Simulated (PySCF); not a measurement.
Isomers of C9H11P, mass 150.060 u with the commonest isotopes. Theory: PBE0/pcSseg-1 in PySCF (dipole) on a GFN2-xTB geometry, gas phase. One conformer each, none proved a minimum here; rigid rotors.

Problem. Order these by radius of gyration √(Σ m r²/M), largest first.
A. `[CH3:1]/[CH:2]=[P:3]/[c:4]1[cH:5][cH:6][cH:7][cH:8][c:9]1[CH3:10]` with C2–P3–C4–C5 52°
B. `[CH2:1]=[CH:2][c:3]1[c:4]([CH3:5])[cH:6][cH:7][p:8][c:9]1[CH3:10]` with C1–C2–C3–C4 89°
C. `[CH3:1][P:2]1[CH2:3][CH2:4][c:5]2[cH:6][cH:7][cH:8][cH:9][c:10]21` with C1–P2–C3–C4 75°, P2–C3–C4–C5 25°, C3–C4–C5–C6 164°, C1–P2–C10–C9 93°
D. `[CH3:1][P:2]1[CH2:3][c:4]2[cH:5][cH:6][cH:7][cH:8][c:9]2[CH2:10]1` with C1–P2–C3–C4 73°, P2–C3–C4–C5 -162°, C8–C9–C10–P2 162°, C1–P2–C10–C9 -73°
E. `[CH3:1][c:2]1[cH:3][cH:4][cH:5][c:6]([CH:7]2[CH2:8][CH2:9]2)[p:10]1` with C5–C6–C7–C8 -145°

Solution. A (2.418 Å), E (2.305 Å), B (2.228 Å), D (2.198 Å), C (2.159 Å).

Problem. Order these by out-of-plane moment Σ m c² = (Ia + Ib − Ic)/2, largest first.
A. `[CH3:1][P:2]1[CH2:3][CH2:4][c:5]2[cH:6][cH:7][cH:8][cH:9][c:10]21` with C1–P2–C3–C4 75°, P2–C3–C4–C5 25°, C3–C4–C5–C6 164°, C1–P2–C10–C9 93°
B. `[CH2:1]=[CH:2][c:3]1[cH:4][pH:5][c:6]([CH3:7])[c:8]1[CH:9]=[CH2:10]` with C1–C2–C3–C4 -32°, C6–C8–C9–C10 142°
C. `[CH2:1]=[CH:2][c:3]1[c:4]([CH3:5])[cH:6][cH:7][p:8][c:9]1[CH3:10]` with C1–C2–C3–C4 89°
D. `[CH3:1][c:2]1[cH:3][cH:4][cH:5][c:6]([CH:7]2[CH2:8][CH2:9]2)[p:10]1` with C5–C6–C7–C8 -145°
E. `[CH3:1][C:2]([CH3:3])=[P:4][c:5]1[cH:6][cH:7][cH:8][cH:9][cH:10]1` with C2–P4–C5–C6 115°
F. `[CH3:1]/[CH:2]=[P:3]/[c:4]1[cH:5][cH:6][cH:7][cH:8][c:9]1[CH3:10]` with C2–P3–C4–C5 52°
G. `[CH3:1][P:2]1[CH2:3][c:4]2[cH:5][cH:6][cH:7][cH:8][c:9]2[CH2:10]1` with C1–P2–C3–C4 73°, P2–C3–C4–C5 -162°, C8–C9–C10–P2 162°, C1–P2–C10–C9 -73°

Solution. E (61.42 u·Å²), G (60.32 u·Å²), A (48.18 u·Å²), F (26.97 u·Å²), D (21.26 u·Å²), C (17.76 u·Å²), B (10.81 u·Å²).

Problem. Order these by rotational constant B, smallest first.
A. `[CH2:1]=[CH:2][c:3]1[cH:4][pH:5][c:6]([CH3:7])[c:8]1[CH:9]=[CH2:10]` with C1–C2–C3–C4 -32°, C6–C8–C9–C10 142°
B. `[CH3:1][C:2]([CH3:3])=[P:4][c:5]1[cH:6][cH:7][cH:8][cH:9][cH:10]1` with C2–P4–C5–C6 115°
C. `[CH2:1]=[CH:2][c:3]1[c:4]([CH3:5])[cH:6][cH:7][p:8][c:9]1[CH3:10]` with C1–C2–C3–C4 89°
D. `[CH3:1][P:2]1[CH2:3][c:4]2[cH:5][cH:6][cH:7][cH:8][c:9]2[CH2:10]1` with C1–P2–C3–C4 73°, P2–C3–C4–C5 -162°, C8–C9–C10–P2 162°, C1–P2–C10–C9 -73°
E. `[CH3:1]/[CH:2]=[P:3]/[c:4]1[cH:5][cH:6][cH:7][cH:8][c:9]1[CH3:10]` with C2–P3–C4–C5 52°
F. `[CH3:1][P:2]1[CH2:3][CH2:4][c:5]2[cH:6][cH:7][cH:8][cH:9][c:10]21` with C1–P2–C3–C4 75°, P2–C3–C4–C5 25°, C3–C4–C5–C6 164°, C1–P2–C10–C9 93°
G. `[CH3:1][c:2]1[cH:3][cH:4][cH:5][c:6]([CH:7]2[CH2:8][CH2:9]2)[p:10]1` with C5–C6–C7–C8 -145°

Solution. B (673.8 MHz), E (753.8 MHz), G (846.5 MHz), D (869.2 MHz), F (985.2 MHz), A (1056 MHz), C (1143 MHz).

| SMILES | point group | Ia (u·Å²) | Ib (u·Å²) | Ic (u·Å²) | κ | μa (D) | μb (D) | μc (D) |
| --- | --- | --- | --- | --- | --- | --- | --- | --- |
| C/C=P/c1ccccc1C | C1 | 233.80 | 670.44 | 850.30 | -0.80 | 0.01 | 0.57 | 1.00 |
| C=Cc1c(C)ccpc1C | C1 | 320.70 | 442.02 | 727.19 | 0.02 | 2.14 | 0.68 | 0.13 |
| CP1Cc2ccccc2C1 | Cs | 204.07 | 581.45 | 664.89 | -0.87 | 0.79 | 0.00 | 0.58 |
| CP1CCc2ccccc21 | C1 | 234.44 | 513.00 | 651.09 | -0.70 | 0.26 | 1.09 | 1.02 |
| CC(C)=Pc1ccccc1 | C1 | 186.95 | 750.02 | 814.14 | -0.95 | 0.02 | 1.64 | 1.01 |
| Cc1cccc(C2CC2)p1 | Cs | 221.57 | 596.99 | 776.04 | -0.76 | 0.25 | 1.15 | 0.00 |
| C=Cc1c[pH]c(C)c1C=C | C1 | 331.87 | 478.41 | 788.65 | -0.06 | 0.09 | 0.80 | 0.58 |

Time and hardware: 7 timed runs behind this (PBE0/pcSseg-1 NMR shielding; inputs of 21 atoms) needed 57 s to 2.9 min of wall time each (median 2.6 min), on one thread of Arm Neoverse V1 (where recorded). Some hosts were shared with other jobs.
